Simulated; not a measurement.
Results of a calculation; reference values are marked as such.
Task: Coulomb parameter of the 4f shell of the ytterbium ion Yb3+ in the model configuration [Xe] 4f11.5 6s1.5, as a second difference U = [E(n + 0.25) + E(n - 0.25) - 2 E(n)] / (0.25)^2 with all orbitals relaxed. "Bare": the charge of the atom changes with n. "Screened": the 6s shell takes up the change at fixed total charge, which measures U(4f,4f) + U(6s,6s) - 2 U(4f,6s). Level of theory: Dirac Kohn-Sham, PBE, spin-unpolarised, spherical densities, finite nucleus; open shells are shared between the two j in proportion to 2j + 1; Fermi nuclear charge, rms radius 5.3108 fm (a radial shooting solver on a logarithmic mesh with Libxc functionals). Estimate both.

Result: U(bare) = 22.038 eV, U(screened by 6s) = 9.664 eV.

Cost: 5 timed runs behind this needed 0.12 to 0.14 s of wall time each (median 0.12 s), on one thread (processor not recorded).
